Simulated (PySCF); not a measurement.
Trends in electronic spectra. Level of theory: TDDFT CAM-B3LYP/def2-SVPD, vertical, gas phase, core orbitals frozen in the response (PySCF 2.14.0, density-fitted response routines). Geometries: GFN2-xTB; one conformer of each isolated species. Triplets are in the Tamm–Dancoff approximation. 'Strongest' means the level of largest summed f among the lowest 8 singlets; it needn't be the same kind of state in each.

Task: Rank by computed HOMO–LUMO gap, highest first.
A. `C[SiH2]O[Si@@H](C)F`
B. `C[C@@H]1COC(=O)C(=O)O1`
C. `o1cpcc1OC`
D. `CC[C@](C)(F)C(=O)Cl`
E. `FCO[C@@H]1CC[C@@H]1Cl`

Result: A (11.02 eV), E (10.77 eV), D (9.93 eV), B (8.90 eV), C (7.84 eV).

| SMILES | gap (eV) | f (strongest) | first f ≥ 0.01 (nm) | LUMO (eV) | T1 (eV) | S1 mainly |
| --- | --- | --- | --- | --- | --- | --- |
| C[SiH2]O[Si@@H](C)F | 11.02 | 0.09 | 148 | 1.17 | 7.47 | H→L (44%) |
| FCO[C@@H]1CC[C@@H]1Cl | 10.77 | 0.05 | 152 | 1.16 | 6.59 | H→L+1 (51%) |
| CC[C@](C)(F)C(=O)Cl | 9.93 | 0.05 | 160 | -0.18 | 4.57 | H→L (95%) |
| C[C@@H]1COC(=O)C(=O)O1 | 8.90 | 0.15 | 188 | -0.91 | 3.88 | H→L (95%) |
| COc1cpco1 | 7.84 | 0.49 | 249 | 0.33 | 3.03 | H→L (95%) |

H and L stand for HOMO and LUMO.

- `C[SiH2]O[Si@@H](C)F`: Löwdin shares by element: HOMO oxygen 28%, silicon 25%, carbon 14% or more (atoms not listed hold the other 34%); LUMO silicon 43%, carbon 18% (atoms not listed hold the other 39%).
- `FCO[C@@H]1CC[C@@H]1Cl`: Löwdin shares by element: HOMO chlorine 31%, carbon 27% or more, oxygen 21% (atoms not listed hold the other 21%); LUMO chlorine 19%, hydrogen 18% or more, carbon 11% or more (atoms not listed hold the other 52%).
- `CC[C@](C)(F)C(=O)Cl`: Löwdin shares by element: HOMO oxygen 49%, chlorine 23%, carbon 17% or more; LUMO carbon 44% or more, oxygen 33%, chlorine 12%.
- `C[C@@H]1COC(=O)C(=O)O1`: Löwdin shares by element: HOMO oxygen 58% or more, carbon 20% or more (atoms not listed hold the other 22%); LUMO carbon 42% or more, oxygen 37% or more (atoms not listed hold the other 20%).
- `COc1cpco1`: Löwdin shares by element: HOMO carbon 44% or more, phosphorus 15%, oxygen 15% or more (atoms not listed hold the other 26%); LUMO phosphorus 42%, carbon 36% or more, oxygen 13% or more.

Timing: 5 timed runs behind this (TDDFT CAM-B3LYP/def2-SVPD; inputs of 12 to 16 atoms) took 34 s to 3 min of wall time each (median 2.2 min), on one thread of various Arm Neoverse and Intel Xeon processors (where recorded). Some hosts were shared, so the times are rough.
